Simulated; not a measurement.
CH4N, SMILES `C[NH+]` (charge 1, multiplicity 3).

Cartesian coordinates (Å):
```xyz
6

C     -0.4211     0.0071    -0.0135
N      0.9148     0.2520    -0.0678
H     -0.9813     0.8961    -0.3539
H     -0.6687    -0.8459    -0.6765
H     -0.7140    -0.2207     1.0309
H      1.8704    -0.0886     0.0808
```
Charge +1, spin multiplicity 3.

Frozen-core energies in cc-pVDZ from the program at a geometry from PBE0-D3(BJ)/def2-TZVP; the HF reference has <S^2> = 2.03 and the T1 diagnostic is 0.022.

```
level     energy (Ha)  difference from CCSDT(Q) (mHa)
--------  -----------  ------------------------------
HF          -94.29291                          289.79
MP2         -94.53806                           44.63
CCSD        -94.57461                            8.09
CCSD(T)     -94.58149                            1.21
CCSDT       -94.58235                            0.34
CCSDT(Q)    -94.58269                            0.00
```
